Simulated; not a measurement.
At IX, 77 electrons, occupied as [Xe] 4f14 5d9. Method: Dirac Kohn-Sham, PBEsol, spin-unpolarised, spherical densities, finite nucleus; open shells fill j = l - 1/2 first; Fermi nuclear charge, rms radius 5.5391 fm; computed with a radial shooting solver on a logarithmic mesh with Libxc functionals.

Unscreened Slater integrals over Kohn-Sham orbitals (cm^-1). Large and small components are both included.

integral          value
F0(5d5/2,5d5/2)  183760
F2(5d5/2,5d5/2)   98055
F4(5d5/2,5d5/2)   66600
F0(5d5/2,5d3/2)  186130
F2(5d5/2,5d3/2)   99182
G2(5d5/2,5d3/2)   98986
G4(5d5/2,5d3/2)   67238
F0(5d5/2,5p3/2)  198080
F2(5d5/2,5p3/2)  103750
G1(5d5/2,5p3/2)  129300
G3(5d5/2,5p3/2)   81395
F0(5d5/2,5p1/2)  204640
G3(5d5/2,5p1/2)   75383
F0(5d3/2,5d3/2)  188620
F2(5d3/2,5d3/2)  100530
F0(5d3/2,5p3/2)  201240
F2(5d3/2,5p3/2)  106190
G1(5d3/2,5p3/2)  133770
G3(5d3/2,5p3/2)   84237
F0(5d3/2,5p1/2)  208260
G1(5d3/2,5p1/2)  126360
F0(5p3/2,5p3/2)  217430
F2(5p3/2,5p3/2)  117680
F0(5p3/2,5p1/2)  226910
G2(5p3/2,5p1/2)  118190
F0(5p1/2,5p1/2)  238400

The run behind this took 0.14 s (wall time) on one thread (processor not recorded).
